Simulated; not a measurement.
Level of theory: PBE0-D3(BJ)/def2-TZVP run with an electronic-structure code. In this run the bonds changed from the drawn structure B=C1BB1. No frequencies were computed at this level; a stability line speaks of the orbitals, not of the geometry.

Input:
```yaml
crystal:
  periodic: [false, false, false]
  atoms:
    - { symbol: B, position_ang: [1.571673, 0.053139, 0.448548] }
    - { symbol: C, position_ang: [0.251294, 0.008712, 0.073242] }
    - { symbol: B, position_ang: [-1.054032, 0.735611, -0.310346] }
    - { symbol: B, position_ang: [-1.012424, -0.805498, -0.272716] }
    - { symbol: H, position_ang: [2.67588, 0.090382, 0.763181] }
    - { symbol: H, position_ang: [-1.267751, 1.874342, -0.389552] }
    - { symbol: H, position_ang: [-1.16464, -1.956687, -0.295902] }
basis:
  gaussian: { orbitals: def2-tzvp }
hamiltonian:
  xc: pbe0
  dispersion: d3bj
relax:
  max_steps: 150
```

Output:

```
[...]
819 factors; their error is unknown
mean field evaluation 32: about -3107.9672 eV, gradient 1.6e-5 eV
mean field -3107.96720077 eV, -114.2156879723 hartree, gradient 1.6e-5 eV, S^2 0.000000; 0 other end points of the search recorded, 0 dependent functions left out
reference -3107.96723569 eV, -114.2156892559 hartree; 12, 12 occupied and 130, 130 virtual orbitals, 819 factors
relax step   3: F+E_penalty+E_count = -3108.07129612 eV  Δ(F+E_penalty+E_count) = -5.489e-3 eV  max|allowed force component| = 3.689e-2 eV/Å  Δτ_max = 0.0123 Å  (34 SCF iters, accepted)
these checks for a lower state are left out or cut short: starts, cluster_reference, orbital_swaps, neighbouring_geometries, increment
819 factors; their error is unknown
mean field -3107.96743541 eV, -114.2156965952 hartree, gradient 1.5e-5 eV, S^2 0.000000; 0 other end points of the search recorded, 0 dependent functions left out
reference -3107.96747035 eV, -114.2156978792 hartree; 12, 12 occupied and 130, 130 virtual orbitals, 819 factors
relax step   4: F+E_penalty+E_count = -3108.07151449 eV  Δ(F+E_penalty+E_count) = -2.184e-4 eV  max|allowed force component| = 1.897e-2 eV/Å  Δτ_max = 0.0042 Å  (35 SCF iters, accepted)
these checks for a lower state are left out or cut short: starts, cluster_reference, orbital_swaps, neighbouring_geometries, increment
819 factors; their error is unknown
mean field -3107.96748660 eV, -114.2156984766 hartree, gradient 1.6e-5 eV, S^2 0.000000; 0 other end points of the search recorded, 0 dependent functions left out
reference -3107.96752155 eV, -114.2156997608 hartree; 12, 12 occupied and 130, 130 virtual orbitals, 819 factors
relax step   5: F+E_penalty+E_count = -3108.07154890 eV  Δ(F+E_penalty+E_count) = -3.441e-5 eV  max|allowed force component| = 3.594e-3 eV/Å  Δτ_max = 0.0028 Å  (35 SCF iters, accepted)
these checks for a lower state are left out or cut short: starts, cluster_reference, orbital_swaps, neighbouring_geometries, increment
819 factors; their error is unknown
mean field -3107.96795137 eV, -114.2157155564 hartree, gradient 1.6e-5 eV, S^2 0.000000; 0 other end points of the search recorded, 0 dependent functions left out
reference -3107.96798632 eV, -114.2157168408 hartree; 12, 12 occupied and 130, 130 virtual orbitals, 819 factors
relax step   6: F+E_penalty+E_count = -3108.07201315 eV  Δ(F+E_penalty+E_count) = -4.642e-4 eV  max|allowed force component| = 5.022e-2 eV/Å  Δτ_max = 0.0241 Å  (33 SCF iters, accepted)
these checks for a lower state are left out or cut short: starts, cluster_reference, orbital_swaps, neighbouring_geometries, increment
819 factors; their error is unknown
mean field -3107.96888248 eV, -114.2157497740 hartree, gradient 1.6e-5 eV, S^2 0.000000; 0 other end points of the search recorded, 0 dependent functions left out
reference -3107.96891743 eV, -114.2157510585 hartree; 12, 12 occupied and 130, 130 virtual orbitals, 819 factors
relax step   7: F+E_penalty+E_count = -3108.07295471 eV  Δ(F+E_penalty+E_count) = -9.416e-4 eV  max|allowed force component| = 9.164e-2 eV/Å  Δτ_max = 0.0213 Å  (33 SCF iters, accepted)
these checks for a lower state are left out or cut short: starts, cluster_reference, orbital_swaps, neighbouring_geometries, increment
819 factors; their error is unknown
mean field evaluation 64: about -3107.9764 eV, gradient 2.0e-4 eV
mean field -3107.97635136 eV, -114.2160242505 hartree, gradient 1.7e-5 eV, S^2 0.000000; 0 other end points of the search recorded, 0 dependent functions left out
reference -3107.97638633 eV, -114.2160255357 hartree; 12, 12 occupied and 130, 130 virtual orbitals, 819 factors
relax step   8: F+E_penalty+E_count = -3108.08052083 eV  Δ(F+E_penalty+E_count) = -7.566e-3 eV  max|allowed force component| = 2.405e-1 eV/Å  Δτ_max = 0.0651 Å  (32 SCF iters, accepted)
these checks for a lower state are left out or cut short: starts, cluster_reference, orbital_swaps, neighbouring_geometries, increment
819 factors; their error is unknown
mean field -3107.99032327 eV, -114.2165377087 hartree, gradient 1.9e-5 eV, S^2 0.000000; 0 other end points of the search recorded, 0 dependent functions left out
reference -3107.99035832 eV, -114.2165389967 hartree; 12, 12 occupied and 130, 130 virtual orbitals, 819 factors
relax step   9: F+E_penalty+E_count = -3108.09452971 eV  Δ(F+E_penalty+E_count) = -1.401e-2 eV  max|allowed force component| = 3.660e-1 eV/Å  Δτ_max = 0.0711 Å  (32 SCF iters, accepted)
these checks for a lower state are left out or cut short: starts, cluster_reference, orbital_swaps, neighbouring_geometries, increment
819 factors; their error is unknown
mean field -3108.03763126 eV, -114.2182762454 hartree, gradient 1.6e-5 eV, S^2 0.000000; 0 other end points of the search recorded, 0 dependent functions left out
reference -3108.03766637 eV, -114.2182775356 hartree; 12, 12 occupied and 130, 130 virtual orbitals, 819 factors
relax step  10: F+E_penalty+E_count = -3108.14214808 eV  Δ(F+E_penalty+E_count) = -4.762e-2 eV  max|allowed force component| = 5.633e-1 eV/Å  Δτ_max = 0.1220 Å  (33 SCF iters, accepted)
these checks for a lower state are left out or cut short: starts, cluster_reference, orbital_swaps, neighbouring_geometries, increment
819 factors; their error is unknown
mean field -3108.08514007 eV, -114.2200221616 hartree, gradient 1.0e-5 eV, S^2 0.000000; 0 other end points of the search recorded, 0 dependent functions left out
reference -3108.08517512 eV, -114.2200234500 hartree; 12, 12 occupied and 130, 130 virtual orbitals, 819 factors
relax step  11: F+E_penalty+E_count = -3108.18999269 eV  Δ(F+E_penalty+E_count) = -4.784e-2 eV  max|allowed force component| = 7.465e-1 eV/Å  Δτ_max = 0.1034 Å  (33 SCF iters, accepted)
these checks for a lower state are left out or cut short: starts, cluster_reference, orbital_swaps, neighbouring_geometries, increment
819 factors; their error is unknown
mean field evaluation 96: about -3108.3191 eV, gradient 1.8e-5 eV
mean field -3108.31911672 eV, -114.2286206452 hartree, gradient 1.8e-5 eV, S^2 0.000000; 0 other end points of the search recorded, 0 dependent functions left out
reference -3108.31915111 eV, -114.2286219088 hartree; 12, 12 occupied and 130, 130 virtual orbitals, 819 factors
relax step  12: F+E_penalty+E_count = -3108.42456245 eV  Δ(F+E_penalty+E_count) = -2.346e-1 eV  max|allowed force component| = 8.469e-1 eV/Å  Δτ_max = 0.2000 Å  (38 SCF iters, accepted)
these checks for a lower state are left out or cut short: starts, cluster_reference, orbital_swaps, neighbouring_geometries, increment
819 factors; their error is unknown
mean field -3108.51045510 eV, -114.2356522007 hartree, gradient 1.9e-5 eV, S^2 0.000000; 0 other end points of the search recorded, 0 dependent functions left out
reference -3108.51048935 eV, -114.2356534596 hartree; 12, 12 occupied and 130, 130 virtual orbitals, 819 factors
relax step  13: F+E_penalty+E_count = -3108.61652808 eV  Δ(F+E_penalty+E_count) = -1.920e-1 eV  max|allowed force component| = 1.052e0 eV/Å  Δτ_max = 0.1949 Å  (32 SCF iters, accepted)
these checks for a lower state are left out or cut short: starts, cluster_reference, orbital_swaps, neighbouring_geometries, increment
819 factors; their error is unknown
mean field -3108.79025377 eV, -114.2459346124 hartree, gradient 9.6e-6 eV, S^2 0.000000; 0 other end points of the search recorded, 0 dependent functions left out
reference -3108.79028774 eV, -114.2459358607 hartree; 12, 12 occupied and 130, 130 virtual orbitals, 819 factors
relax step  14: F+E_penalty+E_count = -3108.89228403 eV  Δ(F+E_penalty+E_count) = -2.758e-1 eV  max|allowed force component| = 8.057e-1 eV/Å  Δτ_max = 0.1956 Å  (31 SCF iters, accepted)
these checks for a lower state are left out or cut short: starts, cluster_reference, orbital_swaps, neighbouring_geometries, increment
819 factors; their error is unknown
mean field -3109.03938712 eV, -114.2550900940 hartree, gradient 7.3e-6 eV, S^2 0.000000; 0 other end points of the search recorded, 0 dependent functions left out
reference -3109.03942089 eV, -114.2550913351 hartree; 12, 12 occupied and 130, 130 virtual orbitals, 819 factors
relax step  15: F+E_penalty+E_count = -3109.13709739 eV  Δ(F+E_penalty+E_count) = -2.448e-1 eV  max|allowed force component| = 5.656e-1 eV/Å  Δτ_max = 0.1945 Å  (37 SCF iters, accepted)
these checks for a lower state are left out or cut short: starts, cluster_reference, orbital_swaps, neighbouring_geometries, increment
819 factors; their error is unknown
mean field -3109.09457871 eV, -114.2571183477 hartree, gradient 1.1e-5 eV, S^2 0.000000; 0 other end points of the search recorded, 0 dependent functions left out
reference -3109.09461270 eV, -114.2571195967 hartree; 12, 12 occupied and 130, 130 virtual orbitals, 819 factors
relax step  16: F+E_penalty+E_count = -3109.19199527 eV  Δ(F+E_penalty+E_count) = -5.490e-2 eV  max|allowed force component| = 6.819e-1 eV/Å  Δτ_max = 0.1998 Å  (32 SCF iters, accepted)
these checks for a lower state are left out or cut short: starts, cluster_reference, orbital_swaps, neighbouring_geometries, increment
819 factors; their error is unknown
mean field evaluation 128: about -3109.1136 eV, gradient 2.4e-1 eV
mean field -3109.11373411 eV, -114.2578222957 hartree, gradient 6.5e-6 eV, S^2 0.000000; 0 other end points of the search recorded, 0 dependent functions left out
reference -3109.11376814 eV, -114.2578235460 hartree; 12, 12 occupied and 130, 130 virtual orbitals, 819 factors
relax step  17: F+E_penalty+E_count = -3109.21125045 eV  Δ(F+E_penalty+E_count) = -1.926e-2 eV  max|allowed force component| = 4.841e-1 eV/Å  Δτ_max = 0.0542 Å  (32 SCF iters, accepted)
these checks for a lower state are left out or cut short: starts, cluster_reference, orbital_swaps, neighbouring_geometries, increment
819 factors; their error is unknown
mean field -3109.12284625 eV, -114.2581571606 hartree, gradient 1.2e-5 eV, S^2 0.000000; 0 other end points of the search recorded, 0 dependent functions left out
reference -3109.12288055 eV, -114.2581584212 hartree; 12, 12 occupied and 130, 130 virtual orbitals, 819 factors
relax step  18: F+E_penalty+E_count = -3109.22013112 eV  Δ(F+E_penalty+E_count) = -8.881e-3 eV  max|allowed force component| = 1.086e-1 eV/Å  Δτ_max = 0.1285 Å  (30 SCF iters, accepted)
these checks for a lower state are left out or cut short: starts, cluster_reference, orbital_swaps, neighbouring_geometries, increment
819 factors; their error is unknown
mean field -3109.12544268 eV, -114.2582525776 hartree, gradient 6.5e-6 eV, S^2 0.000000; 0 other end points of the search recorded, 0 dependent functions left out
reference -3109.12547698 eV, -114.2582538381 hartree; 12, 12 occupied and 130, 130 virtual orbitals, 819 factors
relax step  19: F+E_penalty+E_count = -3109.22277676 eV  Δ(F+E_penalty+E_count) = -2.646e-3 eV  max|allowed force component| = 8.796e-2 eV/Å  Δτ_max = 0.0290 Å  (32 SCF iters, accepted)
these checks for a lower state are left out or cut short: starts, cluster_reference, orbital_swaps, neighbouring_geometries, increment
819 factors; their error is unknown
mean field -3109.12632900 eV, -114.2582851493 hartree, gradient 2.4e-5 eV, S^2 0.000000; 0 other end points of the search recorded, 0 dependent functions left out
reference -3109.12636335 eV, -114.2582864114 hartree; 12, 12 occupied and 130, 130 virtual orbitals, 819 factors
relax step  20: F+E_penalty+E_count = -3109.22368053 eV  Δ(F+E_penalty+E_count) = -9.038e-4 eV  max|allowed force component| = 8.429e-3 eV/Å  Δτ_max = 0.0426 Å  (32 SCF iters, accepted)
these checks for a lower state are left out or cut short: starts, cluster_reference, orbital_swaps, neighbouring_geometries, increment
819 factors; their error is unknown
mean field evaluation 160: about -3109.1264 eV, gradient 2.4e-5 eV
mean field -3109.12637932 eV, -114.2582869984 hartree, gradient 2.4e-5 eV, S^2 0.000000; 0 other end points of the search recorded, 0 dependent functions left out
reference -3109.12641368 eV, -114.2582882613 hartree; 12, 12 occupied and 130, 130 virtual orbitals, 819 factors
relax step  21: F+E_penalty+E_count = -3109.22373150 eV  Δ(F+E_penalty+E_count) = -5.097e-5 eV  max|allowed force component| = 1.091e-2 eV/Å  Δτ_max = 0.0155 Å  (32 SCF iters, accepted)
these checks for a lower state are left out or cut short: starts, cluster_reference, orbital_swaps, neighbouring_geometries, increment
819 factors; their error is unknown
mean field -3109.12639891 eV, -114.2582877182 hartree, gradient 1.1e-5 eV, S^2 0.000000; 0 other end points of the search recorded, 0 dependent functions left out
reference -3109.12643327 eV, -114.2582889811 hartree; 12, 12 occupied and 130, 130 virtual orbitals, 819 factors
relax step  22: F+E_penalty+E_count = -3109.22375030 eV  Δ(F+E_penalty+E_count) = -1.880e-5 eV  max|allowed force component| = 7.248e-4 eV/Å  Δτ_max = 0.0011 Å  (25 SCF iters, accepted)
819 factors; their error is unknown
mean field -3109.12639891 eV, -114.2582877182 hartree, gradient 1.3e-5 eV, S^2 0.000000; 1 other end points of the search recorded, 0 dependent functions left out
reference -3109.12643327 eV, -114.2582889811 hartree; 12, 12 occupied and 130, 130 virtual orbitals, 819 factors
Total energy: -3109.22378466 eV, -114.2618665788 hartree
Atom 0 at     1.288388    -0.256697     0.373488 Å, force    -0.000152    -0.000725     0.000066 eV/Å
Atom 1 at     0.383470     0.800601     0.097898 Å, force     0.000248     0.000525    -0.000036 eV/Å
Atom 2 at    -0.976672     0.907541    -0.291148 Å, force    -0.000539    -0.000472    -0.000112 eV/Å
Atom 3 at    -0.293397    -0.612396    -0.070717 Å, force     0.000473     0.000615     0.000090 eV/Å
Atom 4 at     2.340850    -0.684097     0.680361 Å, force    -0.000283     0.000104    -0.000095 eV/Å
Atom 5 at    -1.941729     1.517359    -0.576297 Å, force     0.000244    -0.000157     0.000093 eV/Å
Atom 6 at    -0.800911    -1.672309    -0.197129 Å, force     0.000009     0.000110    -0.000006 eV/Å
Dipole moment:    -0.039357    -0.082348    -0.009803 e Å
```

Cost: very roughly 70 core-seconds.
